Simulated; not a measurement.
Reactions of `C[O][SnH2][SeH]`.

Isolated molecules relaxed with PBE0-D4/def2-TZVP; ΔE leaves out vibrations. CCSD(T)/CBS is the MP2 limit (def2-TZVPP, def2-QZVPP) plus CCSD(T) − MP2 in def2-TZVPP, frozen cores. This one scheme is used for every species. Functionals use def2-TZVPP. B3LYP here is the variant with VWN-RPA as its local correlation; programs differ in this. Elements past krypton have def2 core potentials. For Br, Ge, I, Se, Sn, Zr outer-core shells are correlated without core-valence functions, which leaves a few kJ/mol of doubt a bond. Scalar relativity is left out up to krypton. Each species was taken in one conformer, which may not be the lowest.

```tsv
reaction	CCSD/CBS(def2) (kcal/mol)	MP2/CBS(def2) (kcal/mol)	B3LYP-D4 (kcal/mol)	B2PLYP (kcal/mol)
`C[O][SnH2][SeH]` + `[Cl][AlH][Cl]` → `[Cl][Al]([Cl])[SeH]` + `C[O][SnH3]`	-6.5	-6.2	-6.6	-7.0
`C[O][SnH2][SeH]` + `[Cl][GeH]([Cl])[Br]` → `C[O][SnH2][Br]` + `[Cl][GeH]([Cl])[SeH]`	-2.8	-2.5	-2.6	-2.6
`C[O][SnH2][SeH]` + `C#CO` → `C#C[SeH]` + `C[O][SnH2][OH]`	1.8	0.5	4.0	1.6
`C[O][SnH2][SeH]` + `B[SiH](O)F` → `B[SiH](F)OC` + `[OH][SnH2][SeH]`	-1.0	-0.6	-1.2	-1.4
`C[O][SnH2][SeH]` + `C[O][SnH]([CH3])[NH2]` → `C[O][SnH]([CH3])[SeH]` + `C[O][SnH2][NH2]`	-0.8	-1.0	-0.7	-0.6
`C[O][SnH2][SeH]` + `N[SiH2]C(=O)O` → `N[SiH2]C(=O)[SeH]` + `C[O][SnH2][OH]`	22.0	20.8	20.8	20.9
`C[O][SnH2][SeH]` + `C[O][Zr]([CH3])([I])[I]` → `C[O][SnH2][Se]C` + `[CH3][Zr]([OH])([I])[I]`	-7.3	-8.9	-6.0	-5.7
`C[O][SnH2][SeH]` + `C[Se][SnH2][Cl]` → `C[O][SnH2][Se]C` + `[Cl][SnH2][SeH]`	0.9	1.0	0.9	0.9
`C[O][SnH2][SeH]` + `C[SiH](N)Cl` → `[Cl][SnH2][SeH]` + `CO[SiH](C)N`	-15.7	-14.4	-15.9	-15.5
`C[O][SnH2][SeH]` + `[OH][Al]([OH])[SeH]` → `[SeH][SnH2][SeH]` + `C[O][Al]([OH])[OH]`	-18.2	-17.9	-18.9	-18.5
```

Question: Give the CCSD(T)/CBS values in the same order. (Best estimate.)

Answer: the program gave: -6.4, -2.6, 1.4, -0.7, -0.8, 20.9, -7.5, 0.9, -14.9, -17.3 kcal/mol.

Largest T1 diagnostic: 0.015, for `N[SiH2]C(=O)O`.

Wall-clock times of runs on species here (4 to 14 atoms): PBE0-D4/def2-TZVPP single point (28 runs), 0.45 to 13 s each on 2 to 4 threads, plus one NVIDIA H100 GPU for 6 of the runs; PBE0-D4/def2-TZVP vibrational analysis (20 runs), 10 s to 7.6 min each on 2 to 4 threads, plus one NVIDIA H100 GPU for 2 of the runs. They ran on various AMD EPYC, Arm Neoverse and Intel Xeon processors (where recorded). Some hosts and some GPUs were shared with other jobs. The program was a development build.
